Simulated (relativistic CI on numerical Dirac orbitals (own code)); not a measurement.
**Line list: Electric-dipole lines, Lr4+**

Calculated at this level of theory: Dirac-Coulomb-Breit CI, orbitals from a KLI potential per configuration, model QED, valence Slater integrals scaled by 0.85, P86 correlation energy added to each configuration (own radial code, finite nucleus).

CI space (outside the closed core [Xe] 4f14 5d10 6s2): 5f¹³6p⁶, 5f¹²6p⁶6d, 5f¹⁴6p⁵, 5f¹²6p⁶7s, 5f¹³6p⁵6d, 5f¹²6p⁶5g, 5f¹²6p⁶7p, 5f¹³6p⁵6f, 5f¹³6p⁵7s, 5f¹²6p⁶8s, 5f¹²6p⁶7d, 5f¹²6p⁶6f, 5f¹²6p⁶8p, 5f¹²6p⁶9s, 5f¹²6p⁶7f, 5f¹³6p⁵7p, 5f¹²6p⁶8d, 5f¹²6p⁶9p, 5f¹¹6p⁶6d7p, 5f¹³6p⁵8s, 5f¹³6p⁵7d, 5f¹¹6p⁶7s7p, 5f¹³6p⁵8p, 5f¹³6p⁵5g, 5f¹³6p⁵9s. Double excitations out of closed p, d and f shells are left out; levels of such configurations are missing from the list, as are those of other unlisted configurations, and high levels can miss mixing partners.

| λ vac (Å) | Lower | Upper | A (s⁻¹) | gf | Branching (%) |
| --- | --- | --- | --- | --- | --- |
| 341.67 | 5f¹³6p⁶ ²F°7/2 [1] | 5f¹³6p⁵7s ²G7/2 [285] | 3.38e+10 | 4.73e+00 | 94.0 |
| 343.45 | 5f¹³6p⁶ ²F°7/2 [1] | 5f¹³6p⁵7s ²G9/2 [283] | 1.18e+10 | 2.09e+00 | 99.9 |
| 343.64 | 5f¹³6p⁶ ²F°5/2 [2] | 5f¹³6p⁵6d ²F5/2 [298] | 8.86e+10 | 9.41e+00 | 99.4 |
| 343.98 | 5f¹³6p⁶ ²F°7/2 [1] | 5f¹³6p⁵6d ²D5/2 [282] | 8.60e+10 | 9.15e+00 | 96.1 |
| 345.05 | 5f¹³6p⁶ ²F°5/2 [2] | 5f¹³6p⁵6d ²D3/2 [294] | 9.71e+10 | 6.93e+00 | 99.8 |
| 345.11 | 5f¹³6p⁶ ²F°7/2 [1] | 5f¹³6p⁵6d ²G9/2 [280] | 6.84e+10 | 1.22e+01 | 99.9 |
| 345.84 | 5f¹³6p⁶ ²F°7/2 [1] | 5f¹³6p⁵6d ²F7/2 [278] | 5.26e+10 | 7.54e+00 | 99.8 |
| 346.26 | 5f¹³6p⁶ ²F°5/2 [2] | 5f¹³6p⁵6d ²G7/2 [291] | 8.66e+10 | 1.24e+01 | 99.8 |
| 352.26 | 5f¹³6p⁶ ²F°7/2 [1] | 5f¹³6p⁵6d ²G9/2 [267] | 9.78e+09 | 1.82e+00 | 100.0 |
| 516.98 | 5f¹²6p⁶6d ⁴F9/2 [4] | 5f¹²6p⁶6f ⁴D°7/2 [330] | 5.47e+09 | 1.75e+00 | 52.8 |
| 532.63 | 5f¹²6p⁶6d ²K15/2 [5] | 5f¹²6p⁶6f ²K°15/2 [326] | 4.16e+09 | 2.83e+00 | 28.7 |
| 532.89 | 5f¹²6p⁶6d ⁴F9/2 [4] | 5f¹³6p⁵7p ⁴D°7/2 [300] | 5.40e+09 | 1.84e+00 | 66.1 |
| 534.37 | 5f¹²6p⁶6d ⁴G11/2 [6] | 5f¹²6p⁶6f ⁴H°13/2 [328] | 4.56e+09 | 2.73e+00 | 31.6 |
| 536.35 | 5f¹²6p⁶6d ²K15/2 [5] | 5f¹²6p⁶6f ²L°17/2 [318] | 1.38e+10 | 1.07e+01 | 93.4 |
| 538.53 | 5f¹²6p⁶6d ²H9/2 [10] | 5f¹²6p⁶6f ²H°11/2 [338] | 7.75e+09 | 4.04e+00 | 53.2 |
| 539.61 | 5f¹²6p⁶6d ²I11/2 [11] | 5f¹²6p⁶6f ²I°13/2 [345] | 5.62e+09 | 3.44e+00 | 39.3 |
| 540.66 | 5f¹²6p⁶6d ²I11/2 [11] | 5f¹²6p⁶6f ⁴H°13/2 [340] | 4.84e+09 | 2.97e+00 | 33.8 |
| 545.36 | 5f¹²6p⁶6d ⁴H13/2 [9] | 5f¹²6p⁶6f ⁴H°13/2 [328] | 5.66e+09 | 3.53e+00 | 39.2 |
| 545.65 | 5f¹²6p⁶6d ⁴H13/2 [9] | 5f¹²6p⁶6f ²K°15/2 [326] | 8.39e+09 | 5.99e+00 | 57.9 |
| 558.85 | 5f¹²6p⁶6d ⁴H13/2 [15] | 5f¹²6p⁶6f ⁴I°15/2 [348] | 4.42e+09 | 3.31e+00 | 31.6 |
| 560.59 | 5f¹²6p⁶6d ⁴K17/2 [12] | 5f¹²6p⁶6f ⁴L°19/2 [319] | 1.44e+10 | 1.36e+01 | 100.0 |
| 568.37 | 5f¹²6p⁶6d ²H11/2 [21] | 5f¹²6p⁶6f ²I°13/2 [345] | 6.66e+09 | 4.52e+00 | 46.6 |
| 568.51 | 5f¹²6p⁶6d ⁴H13/2 [15] | 5f¹²6p⁶6f ⁴I°15/2 [334] | 6.00e+09 | 4.65e+00 | 42.9 |
| 570.98 | 5f¹²6p⁶6d ⁴I15/2 [19] | 5f¹²6p⁶6f ⁴I°15/2 [334] | 5.05e+09 | 3.95e+00 | 36.1 |
| 573.09 | 5f¹²6p⁶6d ⁴I15/2 [19] | 5f¹²6p⁶6f ⁴K°17/2 [327] | 1.04e+10 | 9.25e+00 | 74.0 |
| 579.86 | 5f¹²6p⁶6d ⁴H13/2 [26] | 5f¹²6p⁶6f ⁴I°15/2 [348] | 8.74e+09 | 7.05e+00 | 62.4 |
| 976.76 | 5f¹²6p⁶6d ⁴K17/2 [12] | 5f¹²6p⁶7p ⁴I°15/2 [157] | 2.00e+09 | 4.59e+00 | 35.3 |
| 1127.8 | 5f¹²6p⁶6d ⁴F9/2 [4] | 5f¹²6p⁶7p ⁴G°11/2 [132] | 8.98e+08 | 2.05e+00 | 30.1 |
| 1165.1 | 5f¹²6p⁶7s ⁴H13/2 [35] | 5f¹²6p⁶7p ⁴I°15/2 [157] | 2.40e+09 | 7.82e+00 | 42.3 |
| 1191.6 | 5f¹²6p⁶6d ²K15/2 [5] | 5f¹²6p⁶7p ²I°13/2 [133] | 1.22e+09 | 3.64e+00 | 41.7 |

Terms are leading LS components. Brackets give the number of a level in order of energy, since labels repeat. The list gives strong lines, with weight on those to low levels, without lines whose two gauges differ by over a factor of 2.5, among the lowest 400 of 4487 levels, so that lines to higher ones, which can be the strongest, are missing. Levels whose partners in the same complex of configurations lie outside the list can be far off, and so can their lines. Rates are taken at the computed energies, electric ones in the length gauge.

At this charge configurations can still be misplaced by up to about 7 % of their energy. Levels and lines within the n = 5 or 6 shells can be off by up to 10 % or somewhat more, and those that change n by about 2 %, since core polarisation is missing. Levels that differ in their count of f electrons can be misplaced by several ten thousand cm⁻¹, since the correlation energy of f electrons is missing or only estimated; rates across such gaps can be off by orders of magnitude.

LS names give the leading component of a level, which can be under half, so a name can repeat, a term be missing and a line seem to break the LS rules.

The run behind this took 7.2 s on one thread of Intel Xeon 6975P-C (Granite Rapids). The host was shared with other jobs, which can slow a run.
